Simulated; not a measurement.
Program: an electronic-structure code.

Input:

```yaml
crystal:
  periodic: [false, false, false]
  atoms:
    - { symbol: Ge, position_ang: [-0.35654, 0.252157, 0.033088] }
    - { symbol: O, position_ang: [-0.743004, 0.154656, 1.717071] }
    - { symbol: H, position_ang: [-0.288193, -0.609359, 2.117732] }
    - { symbol: F, position_ang: [1.331426, -0.228147, -0.112732] }
    - { symbol: H, position_ang: [-0.568783, 1.619141, -0.58802] }
    - { symbol: F, position_ang: [-1.15214, -0.969872, -0.880689] }
    - { symbol: F, position_ang: [1.127344, -1.83861, 1.848114] }
    - { symbol: H, position_ang: [1.52409, -1.380666, 1.131636] }
basis:
  gaussian: { orbitals: def2-SVP }
hamiltonian:
  xc: pbe0
  dispersion: d4
neb:
  order_check: false
  images: 7
  f_tol: 0.05
  max_iterations: 8
  final_atoms:
    - { symbol: Ge, position_ang: [0.40861098, -0.1123702, -0.12742632] }
    - { symbol: O, position_ang: [-0.47647148, -0.26712803, 2.09027248] }
    - { symbol: H, position_ang: [-1.19686741, -0.8928533, 1.93077525] }
    - { symbol: F, position_ang: [1.06024951, -0.2079242, -1.72526483] }
    - { symbol: H, position_ang: [0.19652129, 1.36071883, 0.1481223] }
    - { symbol: F, position_ang: [-0.97962164, -1.13249608, -0.30605423] }
    - { symbol: F, position_ang: [1.64101199, -0.95357301, 0.75189474] }
    - { symbol: H, position_ang: [0.22076676, -0.795074, 2.50388061] }
  initial_path:
    images:
      - { positions_ang: [[-0.35654, 0.252157, 0.033088], [-0.743004, 0.154656, 1.717071], [-0.288193, -0.609359, 2.117732], [1.331426, -0.228147, -0.112732], [-0.568783, 1.619141, -0.58802], [-1.15214, -0.969872, -0.880689], [1.127344, -1.83861, 1.848114], [1.52409, -1.380666, 1.131636]] }
      - { positions_ang: [[-0.2579418, 0.19673735, 0.02806736], [-0.56557789, 0.10232763, 1.82032824], [-0.45727458, -0.53453365, 2.19482279], [1.40821026, -0.17487941, -0.20834819], [-0.58187833, 1.55064676, -0.55931085], [-1.06174734, -1.0478066, -0.81745875], [1.0913933, -1.78034465, 1.53712424], [1.29901638, -1.31284744, 1.27097517]] }
      - { positions_ang: [[-0.15934361, 0.1413177, 0.02304672], [-0.38815178, 0.04999927, 1.92358548], [-0.62635615, -0.45970831, 2.27191358], [1.48499451, -0.12161181, -0.30396438], [-0.59497366, 1.48215252, -0.5306017], [-0.97135468, -1.1257412, -0.75422851], [1.05544259, -1.72207929, 1.22613447], [1.07394276, -1.24502887, 1.41031433]] }
      - { positions_ang: [[-0.06074541, 0.08589804, 0.01802608], [-0.21072567, -0.0023291, 2.02684272], [-0.79543773, -0.38488296, 2.34900437], [1.56177877, -0.06834422, -0.39958057], [-0.60806898, 1.41365828, -0.50189255], [-0.88096202, -1.2036758, -0.69099826], [1.01949189, -1.66381394, 0.91514471], [0.84886914, -1.17721031, 1.5496535]] }
      - { positions_ang: [[0.03785279, 0.03047839, 0.01300544], [-0.03329955, -0.05465746, 2.13009996], [-0.9645193, -0.31005761, 2.42609517], [1.63856303, -0.01507663, -0.49519676], [-0.62116431, 1.34516404, -0.4731834], [-0.79056935, -1.2816104, -0.62776802], [0.98354118, -1.60554858, 0.60415495], [0.62379552, -1.10939175, 1.68899266]] }
      - { positions_ang: [[0.13054234, -0.00523376, -0.0221025], [-0.14409253, -0.1077751, 2.12014309], [-1.02260633, -0.45575654, 2.30226519], [1.49398465, -0.06328852, -0.80271378], [-0.41674291, 1.34905274, -0.31785698], [-0.83783243, -1.24433182, -0.54733957], [1.14790888, -1.44255469, 0.6410899], [0.52303833, -1.03081231, 1.89271465]] }
      - { positions_ang: [[0.22323188, -0.0409459, -0.05721044], [-0.25488552, -0.16089275, 2.11018622], [-1.08069335, -0.60145546, 2.17843521], [1.34940627, -0.11150042, -1.11023079], [-0.21232151, 1.35294143, -0.16253055], [-0.8850955, -1.20705324, -0.46691112], [1.31227659, -1.27956079, 0.67802484], [0.42228114, -0.95223288, 2.09643664]] }
      - { positions_ang: [[0.31592143, -0.07665805, -0.09231838], [-0.3656785, -0.21401039, 2.10022935], [-1.13878038, -0.74715438, 2.05460523], [1.20482789, -0.15971231, -1.41774781], [-0.00790011, 1.35683013, -0.00720413], [-0.93235857, -1.16977466, -0.38648268], [1.47664429, -1.1165669, 0.71495979], [0.32152395, -0.87365344, 2.30015863]] }
      - { positions_ang: [[0.40861098, -0.1123702, -0.12742632], [-0.47647148, -0.26712803, 2.09027248], [-1.19686741, -0.8928533, 1.93077525], [1.06024951, -0.2079242, -1.72526483], [0.19652129, 1.36071883, 0.1481223], [-0.97962164, -1.13249608, -0.30605423], [1.64101199, -0.95357301, 0.75189474], [0.22076676, -0.795074, 2.50388061]] }
  n_images: 5
```

Run as:

```bash
$ dft run input.yaml --threads 2 --pin off --max-ram 3072MiB --backend cpu --events-out ev --progress --plain --runs-dir out
```

**Question.** What happens when this is run?

**Answer.** The program refused the input.

```
Error: YAML parse error: error: line 42 column 3: unknown field `n_images`, expected one of images, spring, climbing, order_check, relax_end_points, f_tol, exx_force_gate, max_iterations, max_displacement, density_extrapolation, optimiser, initial_path, freeze_fraction, magnetization_jump, magnetization_bend, levels_near_fermi, parallel_images, constraints, final_atoms
  --> <input>:42:3
   |
40 |       - { positions_ang: [[0.31592143, -0.07665805, -0.09231838], […
41 |       - { positions_ang: [[0.40861098, -0.1123702, -0.12742632], [-…
42 |   n_images: 5
   |   ^ unknown field `n_images`, expected one of images, spring, climbing, order_check, relax_end_points, f_tol, exx_force_gate, max_iterations, max_displacement, density_extrapolation, optimiser, initial_path, freeze_fraction, magnetization_jump, magnetization_bend, levels_near_fermi, parallel_images, constraints, final_atoms
```

Time and hardware: the PBE0-D4/def2-SVP path search behind this (8 atoms in its input) lasted 0.02 s of wall time on 2 threads of Arm Neoverse V1. The host was shared with other jobs. The program was a development build.
